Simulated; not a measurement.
Level of theory: frozen-core CCSD(T)/cc-pVTZ // B3LYP-D3(BJ)/def2-TZVP. The geometry is that of the parent before the electron was removed.

Input:
```yaml
crystal:
  periodic: [false, false, false]
  atoms:
    - { symbol: N, position_ang: [-0.006081, 0.973028, -1.834814] }
    - { symbol: C, position_ang: [-0.018742, 0.368276, -0.723192] }
    - { symbol: Si, position_ang: [0.907004, -0.001201, 0.916962] }
    - { symbol: Si, position_ang: [-1.168247, -0.770646, 0.278719] }
    - { symbol: H, position_ang: [0.859859, 1.507585, -1.965924] }
    - { symbol: H, position_ang: [1.075234, 1.119829, 1.870765] }
    - { symbol: H, position_ang: [2.114215, -0.856328, 0.838803] }
    - { symbol: H, position_ang: [-1.351028, -2.157029, -0.206133] }
    - { symbol: H, position_ang: [-2.412217, -0.183517, 0.824812] }
basis:
  gaussian: { orbitals: cc-pVTZ }
correlation:
  method: ccsd_t
total_charge: 1
magnetization:
  spin_polarized: true
  initial_magnetization: 1
```

Output:

```
WARN dft: RAYON_NUM_THREADS=2 ignored (pool sized by the plan → 2); use --threads N
Functional definition: HF
1142 factors; integrals over basis functions are off by at most 1.0e-3 eV
mean field evaluation 1: about -18300.1527 eV, gradient 3.2e1 eV
mean field evaluation 2: about -18300.1628 eV, gradient 3.2e1 eV
mean field evaluation 4: about -18306.1422 eV, gradient 5.0e0 eV
mean field evaluation 8: about -18306.6614 eV, gradient 1.3e0 eV
mean field evaluation 16: about -18307.0409 eV, gradient 3.1e-2 eV
mean field evaluation 32: about -18306.9407 eV, gradient 6.0e-1 eV
mean field evaluation 64: about -18306.9197 eV, gradient 1.2e-4 eV
mean field evaluation 96: about -18306.7684 eV, gradient 1.8e0 eV
mean field evaluation 128: about -18306.1483 eV, gradient 1.4e0 eV
mean field evaluation 160: about -18306.1898 eV, gradient 2.5e-3 eV
mean field evaluation 192: about -18306.1899 eV, gradient 1.1e-2 eV
mean field evaluation 224: about -18302.5498 eV, gradient 5.2e0 eV
mean field evaluation 256: about -18304.3312 eV, gradient 4.1e-2 eV
mean field evaluation 288: about -18303.9589 eV, gradient 7.8e-4 eV
mean field evaluation 320: about -18303.6954 eV, gradient 7.1e-1 eV
mean field evaluation 352: about -18303.7191 eV, gradient 9.0e0 eV
mean field evaluation 384: about -18304.1009 eV, gradient 2.4e-2 eV
mean field evaluation 416: about -18306.9199 eV, gradient 1.8e-1 eV
mean field -18307.04101107 eV, -672.7713481988 hartree, gradient 3.1e-6 eV, S^2 0.965688; 14 other end points of the search recorded, 0 dependent functions left out
determinant -18307.04101107 eV, -672.7713481988 hartree, with singles and doubles -18323.96967988 eV, -673.3934653030 hartree
determinant -18306.93038343 eV, -672.7672827081 hartree, with singles and doubles -18323.97922649 eV, -673.3938161345 hartree
determinant -18304.88140751 eV, -672.6919842316 hartree, with singles and doubles -18320.92547138 eV, -673.2815927038 hartree
determinant -18304.33129592 eV, -672.6717680036 hartree, with singles and doubles -18320.59709863 eV, -673.2695252277 hartree
determinant -18304.10103282 eV, -672.6633059909 hartree, with singles and doubles -18320.68104432 eV, -673.2726101751 hartree
determinant -18304.01101607 eV, -672.6599979363 hartree, with singles and doubles -18320.44130921 eV, -673.2638000725 hartree
determinant -18303.95893007 eV, -672.6580838111 hartree, with singles and doubles -18320.42236578 eV, -673.2631039143 hartree
determinant -18307.04101107 eV, -672.7713481988 hartree, with singles and doubles -18323.74910962 eV, -673.3853594951 hartree
determinant -18306.93038343 eV, -672.7672827081 hartree, with singles and doubles -18323.74937208 eV, -673.3853691405 hartree
determinant -18306.91969872 eV, -672.7668900522 hartree, with singles and doubles -18324.01102244 eV, -673.3949846139 hartree
determinant -18306.91969872 eV, -672.7668900522 hartree, with singles and doubles -18323.76102186 eV, -673.3857972622 hartree
12 core orbitals not correlated
reference -18307.04101107 eV, -672.7713481988 hartree; 11, 10 occupied and 175, 176 virtual orbitals, 1142 factors
second order -15.11555403 eV of doubles, -0.00000000 eV of singles
cycle   1  -16.70809532 eV  change    3.2e-6 eV  update   2.0e-6
perturbative correction -0.84570408 eV, -0.0310790515 hartree
Total energy: -18324.59481047 eV, -673.4164384281 hartree
```

Cost: very roughly 60 core-minutes.
